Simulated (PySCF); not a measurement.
All values below come from PBE-D3(BJ)/def2-TZVP // PBE0-D4/def2-TZVP (PySCF).

```python
import json, numpy as np
from pyscf import gto, dft
from fastk import lowrank_exchange
atoms = """
B      1.821408     0.100379    -0.735117
O      0.924781    -0.523860     0.037709
C     -0.156108     0.163198     0.654020
C     -1.469476    -0.322124     0.093170
H      1.739508     1.287274    -0.921581
H      2.685958    -0.572019    -1.217835
H     -0.036675     1.242041     0.505532
H     -0.095781    -0.043324     1.726329
H     -2.301199     0.164377     0.607851
H     -1.544695    -0.094463    -0.972349
H     -1.567723    -1.401477     0.222274
"""
def scf(charge, spin, dm0=None):
    mol = gto.M(atom=atoms, basis='def2-tzvp', ecp={}, charge=charge, spin=spin, verbose=4, max_memory=3780)
    mf = dft.KS(mol, xc='pbe').density_fit(auxbasis="def2-universal-jkfit")
    mf.disp = 'd3bj'
    mf.grids.level = 3
    mf.conv_tol = 1e-8
    mf.max_cycle = 60
    mf.kernel(dm0)
    if not mf.converged:
        mf = mf.newton().run(mf.mo_coeff, mf.mo_occ).undo_soscf()
    return mf
mf = scf(0, 0)
lowrank_exchange(mf)  # same exchange matrices as the stock routine, built faster for response steps
e, occ = np.ravel(mf.mo_energy), np.ravel(mf.mo_occ)
ev = 27.211386245988
occupied, empty = np.sort(e[occ > 0]) * ev, np.sort(e[occ == 0]) * ev
print("highest occupied levels (eV):", np.round(occupied[-6:], 3))
print("lowest empty levels (eV):", np.round(empty[:6], 3))
res = dict(converged=bool(mf.converged), energy=mf.e_tot, dispersion=float(mf.get_dispersion()) if mf.do_disp() else 0.0, nlc=bool(mf.do_nlc()), nao=mf.mol.nao, cycles=mf.cycles,
           occupied=occupied[-8:].tolist(), empty=empty[:8].tolist(), dipole=mf.dip_moment().tolist(), s2=float(mf.spin_square()[0]),
           mulliken=mf.mulliken_pop(verbose=3)[1].tolist(), meta_lowdin=mf.mulliken_meta(verbose=3)[1].tolist())
mf.grids = dft.gen_grid.Grids(mf.mol).set(level=1).build()  # coarser grid for the response steps
for singlet, n in ((True, 6), (False, 3)):
    td = mf.TDA(); td.singlet = singlet; td.nstates = n; td.conv_tol = 1e-4; td.kernel(); td.analyze(verbose=3)
    res["singlets" if singlet else "triplets"] = dict(e=(td.e * ev).tolist(), converged=np.ravel(td.converged).tolist(), f=td.oscillator_strength().tolist() if singlet else None)
dm = mf.make_rdm1()
res["vertical"] = []
for charge, spin in [(1, 1)]:
    ion = scf(charge, spin, np.array([dm / 2, dm / 2]) if dm.ndim == 2 else dm.sum(0))
    res["vertical"].append(dict(charge=charge, spin=spin, energy=ion.e_tot, converged=bool(ion.converged), s2=float(ion.spin_square()[0]), homo=float(np.ravel(ion.mo_energy)[np.ravel(ion.mo_occ) > 0].max() * ev)))
json.dump(res, open("result.json", "w"))
```

Output (fastk is a local helper that only speeds up exchange builds; the second block of atomic charges is the meta-Löwdin one):

```
nuclear repulsion = 118.511715277557
number of shells = 72
number of NR pGTOs = 240
number of NR cGTOs = 166
basis = def2-tzvp
ecp = {}

******** <class 'pyscf.df.df_jk.DFRKS'> ********
method = DFRKS
initial guess = minao
damping factor = 0
level_shift factor = 0
DIIS = <class 'pyscf.scf.diis.CDIIS'>
diis_start_cycle = 1
diis_space = 8
diis_damp = 0
SCF conv_tol = 1e-08
SCF conv_tol_grad = None
SCF max_cycles = 60
direct_scf = False
XC library pyscf.dft.libxc version 7.1.2
    S. Lehtola, C. Steigemann, M. J. T. Oliveira, and M. A. L. Marques,  SoftwareX 7, 1–5 (2018)
XC functionals = pbe
    J. P. Perdew, K. Burke, and M. Ernzerhof,  Phys. Rev. Lett. 77, 3865 (1996)
    J. P. Perdew, K. Burke, and M. Ernzerhof,  Phys. Rev. Lett. 78, 1396 (1997)
    J. P. Perdew, K. Burke, and M. Ernzerhof,  Phys. Rev. Lett. 77, 3865 (1996)
    J. P. Perdew, K. Burke, and M. Ernzerhof,  Phys. Rev. Lett. 78, 1396 (1997)
radial grids:
    Treutler-Ahlrichs [JCP 102, 346 (1995); DOI:10.1063/1.469408] (M4) radial grids

becke partition: Becke, JCP 88, 2547 (1988); DOI:10.1063/1.454033
grids dens level: 3
symmetrized grids: False
small_rho_cutoff = 0
Initial guess from minao.
tot grids = 125024
Calc dispersion correction with DFTD3.
Parameters: xc=pbe, version=d3bj, atm=False
init E= -180.425328468215
  HOMO = -0.352766386269696  LUMO = -0.112698978488634  gap/eV = 6.53257
cycle= 1 E= -180.25100658908  delta_E= 0.174  |g|= 0.706  |ddm|= 2.24
  HOMO = -0.123250700389423  LUMO = 0.020445154759642  gap/eV = 3.91016
cycle= 2 E= -179.799798881703  delta_E= 0.451  |g|= 1.63  |ddm|= 1.91
  HOMO = -0.244941511225399  LUMO = -0.0338697396684005  gap/eV = 5.74356
cycle= 3 E= -180.338576696781  delta_E= -0.539  |g|= 0.252  |ddm|= 1.55
  HOMO = -0.258956997872428  LUMO = -0.0489918320822724  gap/eV = 5.71344
cycle= 4 E= -180.352271721256  delta_E= -0.0137  |g|= 0.0722  |ddm|= 0.183
  HOMO = -0.260861306437043  LUMO = -0.0497983635583417  gap/eV = 5.74332
cycle= 5 E= -180.353366144752  delta_E= -0.00109  |g|= 0.0221  |ddm|= 0.0557
  HOMO = -0.258346184322729  LUMO = -0.0471199720361781  gap/eV = 5.74776
cycle= 6 E= -180.353488535212  delta_E= -0.000122  |g|= 0.00588  |ddm|= 0.0207
  HOMO = -0.258621069763713  LUMO = -0.047645894458082  gap/eV = 5.74093
cycle= 7 E= -180.353496739191  delta_E= -8.2e-06  |g|= 0.00147  |ddm|= 0.005
  HOMO = -0.258661297832905  LUMO = -0.0476603044067048  gap/eV = 5.74163
cycle= 8 E= -180.353497230066  delta_E= -4.91e-07  |g|= 0.000477  |ddm|= 0.00118
  HOMO = -0.258651873106363  LUMO = -0.0476390639384476  gap/eV = 5.74195
cycle= 9 E= -180.353497279074  delta_E= -4.9e-08  |g|= 8.03e-05  |ddm|= 0.000348
  HOMO = -0.258663366855597  LUMO = -0.0476485266441244  gap/eV = 5.74201
cycle= 10 E= -180.353497280706  delta_E= -1.63e-09  |g|= 1.81e-05  |ddm|= 9.54e-05
  HOMO = -0.258659924559819  LUMO = -0.0476452013117772  gap/eV = 5.74200
Extra cycle  E= -180.353497280721  delta_E= -1.47e-11  |g|= 1.73e-05  |ddm|= 3.93e-05
converged SCF energy = -180.353497280721
highest occupied levels (eV): [-10.527  -9.554  -9.454  -8.181  -7.798  -7.038]
lowest empty levels (eV): [-1.296  0.495  1.422  1.681  1.898  2.001]
Calc dispersion correction with DFTD3.
Parameters: xc=pbe, version=d3bj, atm=False
Dipole moment(X, Y, Z, Debye): -1.54277,  0.60477,  0.78648
 ** Mulliken atomic charges  **
charge of    0B =      0.00423
charge of    1O =     -0.16981
charge of    2C =     -0.01788
charge of    3C =     -0.34001
charge of    4H =     -0.02410
charge of    5H =     -0.00466
charge of    6H =      0.08596
charge of    7H =      0.10670
charge of    8H =      0.11577
charge of    9H =      0.12060
charge of   10H =      0.12319
 ** Mulliken atomic charges  **
charge of    0B =      0.05997
charge of    1O =     -0.29493
charge of    2C =      0.00228
charge of    3C =     -0.35512
charge of    4H =     -0.01627
charge of    5H =      0.00772
charge of    6H =      0.10515
charge of    7H =      0.11909
charge of    8H =      0.12486
charge of    9H =      0.12153
charge of   10H =      0.12573
tot grids = 38024

******** <class 'pyscf.tdscf.rks.TDA'> for <class 'pyscf.df.df_jk.DFRKS'> ********
nstates = 6 singlet
deg_eia_thresh = 1.000e-03
wfnsym = None
conv_tol = 0.0001
eigh lindep = 1e-12
eigh level_shift = 0
eigh max_cycle = 100

Excitation energies (eV)
[5.92944932 6.92037401 7.36625151 7.59809008 8.2336448  8.38353142]

** Singlet excitation energies and oscillator strengths **
Excited State   1:      5.92945 eV    209.10 nm  f=0.0004
Excited State   2:      6.92037 eV    179.16 nm  f=0.0105
Excited State   3:      7.36625 eV    168.31 nm  f=0.1558
Excited State   4:      7.59809 eV    163.18 nm  f=0.0121
Excited State   5:      8.23364 eV    150.58 nm  f=0.0114
Excited State   6:      8.38353 eV    147.89 nm  f=0.0208

******** <class 'pyscf.tdscf.rks.TDA'> for <class 'pyscf.df.df_jk.DFRKS'> ********
nstates = 3 triplet
deg_eia_thresh = 1.000e-03
wfnsym = None
conv_tol = 0.0001
eigh lindep = 1e-12
eigh level_shift = 0
eigh max_cycle = 100

Excitation energies (eV)
[5.3752153  5.94544877 6.68885635]

** Triplet excitation energies and oscillator strengths **
Excited State   1:      5.37522 eV    230.66 nm  f=0.0000
Excited State   2:      5.94545 eV    208.54 nm  f=0.0000
Excited State   3:      6.68886 eV    185.36 nm  f=0.0000

nuclear repulsion = 118.511715277557
number of shells = 72
number of NR pGTOs = 240
number of NR cGTOs = 166
basis = def2-tzvp
ecp = {}

******** <class 'pyscf.df.df_jk.DFUKS'> ********
method = DFUKS
initial guess = minao
damping factor = 0
level_shift factor = 0
DIIS = <class 'pyscf.scf.diis.CDIIS'>
diis_start_cycle = 1
diis_space = 8
diis_damp = 0
SCF conv_tol = 1e-08
SCF conv_tol_grad = None
SCF max_cycles = 60
direct_scf = False
number electrons alpha = 16  beta = 15
XC library pyscf.dft.libxc version 7.1.2
    S. Lehtola, C. Steigemann, M. J. T. Oliveira, and M. A. L. Marques,  SoftwareX 7, 1–5 (2018)
XC functionals = pbe
    J. P. Perdew, K. Burke, and M. Ernzerhof,  Phys. Rev. Lett. 77, 3865 (1996)
    J. P. Perdew, K. Burke, and M. Ernzerhof,  Phys. Rev. Lett. 78, 1396 (1997)
    J. P. Perdew, K. Burke, and M. Ernzerhof,  Phys. Rev. Lett. 77, 3865 (1996)
    J. P. Perdew, K. Burke, and M. Ernzerhof,  Phys. Rev. Lett. 78, 1396 (1997)
radial grids:
    Treutler-Ahlrichs [JCP 102, 346 (1995); DOI:10.1063/1.469408] (M4) radial grids

becke partition: Becke, JCP 88, 2547 (1988); DOI:10.1063/1.454033
grids dens level: 3
symmetrized grids: False
small_rho_cutoff = 0
tot grids = 125024
Calc dispersion correction with DFTD3.
Parameters: xc=pbe, version=d3bj, atm=False
init E= -180.353497280721
  alpha nocc = 16  HOMO = -0.258662747201523  LUMO = -0.0476482824888649
  beta  nocc = 15  HOMO = -0.286589747648173  LUMO = -0.258662747201527

WARN: HOMO -0.258662747201523 >= LUMO -0.258662747201527

cycle= 1 E= -179.91932453605  delta_E= 0.434  |g|= 0.266  |ddm|= 0.485
  alpha nocc = 16  HOMO = -0.505705452374764  LUMO = -0.376583617299357
  beta  nocc = 15  HOMO = -0.522054657334164  LUMO = -0.504579957802695
  HOMO = -0.505705452375  LUMO = -0.504579957803  gap/eV = 0.03063
cycle= 2 E= -179.636654027055  delta_E= 0.283  |g|= 0.751  |ddm|= 0.799
  alpha nocc = 16  HOMO = -0.541064340837904  LUMO = -0.299825858699293
  beta  nocc = 15  HOMO = -0.535497461561058  LUMO = -0.522506052659576
  HOMO = -0.535497461561  LUMO = -0.52250605266  gap/eV = 0.35351
cycle= 3 E= -179.958528380934  delta_E= -0.322  |g|= 0.138  |ddm|= 0.62
  alpha nocc = 16  HOMO = -0.525804538665144  LUMO = -0.283397448868225
  beta  nocc = 15  HOMO = -0.517335746920081  LUMO = -0.507445960654853
  HOMO = -0.51733574692  LUMO = -0.507445960655  gap/eV = 0.26911
cycle= 4 E= -179.966816499978  delta_E= -0.00829  |g|= 0.0394  |ddm|= 0.12
  alpha nocc = 16  HOMO = -0.512180562319384  LUMO = -0.291767084222922
  beta  nocc = 15  HOMO = -0.514582711850361  LUMO = -0.501634339022929
  HOMO = -0.512180562319  LUMO = -0.501634339023  gap/eV = 0.28698
cycle= 5 E= -179.914327317055  delta_E= 0.0525  |g|= 0.208  |ddm|= 0.409
  alpha nocc = 16  HOMO = -0.522050051084536  LUMO = -0.283678617521748
  beta  nocc = 15  HOMO = -0.514557735318656  LUMO = -0.504367765238537
  HOMO = -0.514557735319  LUMO = -0.504367765239  gap/eV = 0.27728
cycle= 6 E= -179.968623885061  delta_E= -0.0543  |g|= 0.0145  |ddm|= 0.359
  alpha nocc = 16  HOMO = -0.521469683678815  LUMO = -0.284070950547278
  beta  nocc = 15  HOMO = -0.514497734545614  LUMO = -0.504842013217156
  HOMO = -0.514497734546  LUMO = -0.504842013217  gap/eV = 0.26275
cycle= 7 E= -179.968707725799  delta_E= -8.38e-05  |g|= 0.00559  |ddm|= 0.0207
  alpha nocc = 16  HOMO = -0.522047724013988  LUMO = -0.284548029453902
  beta  nocc = 15  HOMO = -0.515090232589459  LUMO = -0.50518688995837
  HOMO = -0.515090232589  LUMO = -0.505186889958  gap/eV = 0.26948
cycle= 8 E= -179.968713233146  delta_E= -5.51e-06  |g|= 0.00412  |ddm|= 0.00469
  alpha nocc = 16  HOMO = -0.52223789650276  LUMO = -0.284237221904121
  beta  nocc = 15  HOMO = -0.515146335092576  LUMO = -0.505044022083352
  HOMO = -0.515146335093  LUMO = -0.505044022083  gap/eV = 0.27490
cycle= 9 E= -179.968732446591  delta_E= -1.92e-05  |g|= 0.00158  |ddm|= 0.00933
  alpha nocc = 16  HOMO = -0.522167597933341  LUMO = -0.284289974870482
  beta  nocc = 15  HOMO = -0.515118904733421  LUMO = -0.505014946179128
  HOMO = -0.515118904733  LUMO = -0.505014946179  gap/eV = 0.27494
cycle= 10 E= -179.968732937408  delta_E= -4.91e-07  |g|= 0.00129  |ddm|= 0.00468
  alpha nocc = 16  HOMO = -0.522216946200527  LUMO = -0.284264415952791
  beta  nocc = 15  HOMO = -0.515126290555037  LUMO = -0.50500291236167
  HOMO = -0.515126290555  LUMO = -0.505002912362  gap/eV = 0.27547
cycle= 11 E= -179.968734775743  delta_E= -1.84e-06  |g|= 0.000429  |ddm|= 0.0015
  alpha nocc = 16  HOMO = -0.52225631383521  LUMO = -0.284272453016687
  beta  nocc = 15  HOMO = -0.515148096154251  LUMO = -0.505010598180545
  HOMO = -0.515148096154  LUMO = -0.505010598181  gap/eV = 0.27586
cycle= 12 E= -179.968734973586  delta_E= -1.98e-07  |g|= 0.000103  |ddm|= 0.000707
  alpha nocc = 16  HOMO = -0.522258015680473  LUMO = -0.284258441772014
  beta  nocc = 15  HOMO = -0.515142757360844  LUMO = -0.504999254229666
  HOMO = -0.515142757361  LUMO = -0.50499925423  gap/eV = 0.27602
cycle= 13 E= -179.968734977916  delta_E= -4.33e-09  |g|= 5.12e-05  |ddm|= 0.000157
  alpha nocc = 16  HOMO = -0.522238310819712  LUMO = -0.284285520369004
  beta  nocc = 15  HOMO = -0.515137972957707  LUMO = -0.505009955959204
  HOMO = -0.515137972958  LUMO = -0.505009955959  gap/eV = 0.27560
Extra cycle  E= -179.968734599938  delta_E= 3.78e-07  |g|= 0.000537  |ddm|= 0.0011
SCF not converged.
SCF energy = -179.968734599938 after 60 cycles  <S^2> = 0.75214455  2S+1 = 2.0021434

******** <class 'pyscf.soscf.newton_ah.SecondOrderDFUKS'> ********
method = SecondOrderDFUKS
initial guess = minao
damping factor = 0
level_shift factor = 0
DIIS = <class 'pyscf.scf.diis.CDIIS'>
diis_start_cycle = 1
diis_space = 8
diis_damp = 0
SCF conv_tol = 1e-08
SCF conv_tol_grad = None
SCF max_cycles = 60
direct_scf = False
number electrons alpha = 16  beta = 15
XC library pyscf.dft.libxc version 7.1.2
    S. Lehtola, C. Steigemann, M. J. T. Oliveira, and M. A. L. Marques,  SoftwareX 7, 1–5 (2018)
XC functionals = pbe
    J. P. Perdew, K. Burke, and M. Ernzerhof,  Phys. Rev. Lett. 77, 3865 (1996)
    J. P. Perdew, K. Burke, and M. Ernzerhof,  Phys. Rev. Lett. 78, 1396 (1997)
    J. P. Perdew, K. Burke, and M. Ernzerhof,  Phys. Rev. Lett. 77, 3865 (1996)
    J. P. Perdew, K. Burke, and M. Ernzerhof,  Phys. Rev. Lett. 78, 1396 (1997)
radial grids:
    Treutler-Ahlrichs [JCP 102, 346 (1995); DOI:10.1063/1.469408] (M4) radial grids

becke partition: Becke, JCP 88, 2547 (1988); DOI:10.1063/1.454033
grids dens level: 3
symmetrized grids: False
small_rho_cutoff = 0
******** <class 'pyscf.df.df_jk.DFUKS'> Newton solver flags ********
SCF tol = 1e-08
conv_tol_grad = None
max. SCF cycles = 60
direct_scf = False
max_cycle_inner = 12
max_stepsize = 0.05
ah_start_tol = 1e+09
ah_level_shift = 0
ah_conv_tol = 1e-12
ah_lindep = 1e-14
ah_start_cycle = 1
ah_max_cycle = 40
ah_grad_trust_region = 2.5
kf_interval = 4
kf_trust_region = 5
canonicalization = True
Set conv_tol_grad to 0.0001
  alpha nocc = 16  HOMO = -0.52249263956837  LUMO = -0.284033177441405
  beta  nocc = 15  HOMO = -0.515221093375473  LUMO = -0.504913123612672
  HOMO = -0.515221093375  LUMO = -0.504913123613  gap/eV = 0.28049
Initial guess E= -179.968734599938  |g|= 0.000537165
macro= 0  E= -179.968734981026  delta_E= -3.81088e-07  |g|= 0.000537165  1 KF 3 JK
macro= 1  E= -179.968734981028  delta_E= -1.36424e-12  |g|= 2.79791e-05  1 KF 2 JK
Canonicalize SCF orbitals
macro X = 2  E=-179.968734981028  |g|= 2.79791e-05  total 3 KF 8 JK
converged SCF energy = -179.968734981028  <S^2> = 0.75214364  2S+1 = 2.0021425
```

Cost: about 110 core-seconds (a rough figure).
